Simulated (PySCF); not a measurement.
**Löwdin shares of the frontier orbitals**

Species: BMe2(nacnacH), C5H11BN2.
Geometry (PBE0-D3(BJ)/def2-SVP, Å), atoms numbered from 1 in this order:
```
atom  x, y, z in Å
B1     0.5067   -0.0111    0.3770
C2     0.4606   -0.0317    1.9967
H3    -0.5697   -0.0092    2.3921
H4     0.9985    0.8302    2.4301
H5     0.9496   -0.9337    2.4061
C6     2.0104   -0.0138   -0.2277
H7     2.0229   -0.0108   -1.3316
H8     2.5843   -0.8967    0.1061
H9     2.5837    0.8684    0.1094
N10   -0.2922    1.2402   -0.1712
C11   -1.3491    1.2189   -0.9462
C12   -1.9402    0.0347   -1.3943
C13   -1.3690   -1.1713   -0.9814
N14   -0.3141   -1.2314   -0.2053
H15    0.0520    2.1563    0.0925
H16   -1.7813    2.1812   -1.2472
H17   -2.8180    0.0514   -2.0354
H18   -1.8151   -2.1175   -1.3119
H19    0.0172   -2.1606    0.0267
```

Computed with TDDFT CAM-B3LYP/def2-SVPD, vertical, gas phase, core orbitals frozen in the response (PySCF 2.14.0, density-fitted response routines).

Kohn–Sham orbitals with the atoms that hold most of them (Löwdin shares over 4%, at most four atoms; ? is withheld):

| orbital | ε (eV) | atoms |
| --- | --- | --- |
| HOMO-3 | -10.70 | N14 14%, N10 14%, B1 10%, C2 9% |
| HOMO-2 | -9.98 | C6 21%, C2 21%, B1 19%, N10 6% |
| HOMO-1 | -9.37 | C2 19%, C6 18%, B1 17%, C12 10% |
| HOMO | ? | ? |
| LUMO | -0.20 | ? |
| LUMO+1 | 0.89 | B1 24%, H15 9%, H19 9%, C11 9% |
| LUMO+2 | 1.65 | C13 14%, C11 14%, H18 14%, H16 14% |

**Question.** Give the leading atoms of the HOMO.

**Answer.** C12 (bonded to 2 C and H) 24%; N14 (bonded to B, C and H) 16%; N10 (bonded to B, C and H) 16%; C6 (bonded to B and 3 H) 8%. By element: carbon 32% or more, nitrogen 32%.

**Question.** Which atoms hold the LUMO, and with what shares?

**Answer.** C13 (bonded to C, N and H) 23%; C11 (bonded to C, N and H) 23%; N10 (bonded to B, C and H) 16%; N14 (bonded to B, C and H) 16%. By element: carbon 46% or more, nitrogen 32%.

**Question.** What is the HOMO energy, and the HOMO–LUMO gap?

**Answer.** ε(HOMO) = -6.93 eV; the gap is 6.73 eV (0.2473 hartree).

**Question.** How does S1 compare with the orbital gap of 6.73 eV?

**Answer.** S1 is at 3.64 eV (f = 0.065), 3.09 eV below the gap, made of HOMO→LUMO (99%). 

**Question.** One configuration dominates each of S1, S2, S5 and S6. Which, and how do the shares of the two leading atoms of either orbital change from the occupied to the empty one?

**Answer.** 
- S1 (3.64 eV, f 0.065), HOMO→LUMO (99%): C12 24% → at most 17%, N14 16% → 16%, C13 at most 8% → 23%, C11 at most 8% → 23%
- S2 (5.09 eV, f 0.0006), HOMO→LUMO+1 (96%): C12 24% → at most 9%, N14 16% → at most 9%, B1 at most 8% → 24%, H15 at most 8% → 9%
- S5 (6.25 eV, f 0.084), HOMO-1→LUMO (99%): C2 19% → at most 17%, C6 18% → at most 17%, C13 at most 10% → 23%, C11 at most 10% → 23%
- S6 (6.54 eV, f 0.0002), HOMO-2→LUMO (96%): C6 21% → at most 17%, C2 21% → at most 17%, C13 at most 7% → 23%, C11 at most 7% → 23%

One conformer stands for the species.

Time and hardware: the TDDFT CAM-B3LYP/def2-SVPD run behind this (19 atoms in its input) took 73 s of wall time on one thread of Arm Neoverse V2, with a peak memory of 1.2 GiB. The host was shared, so the time is rough.
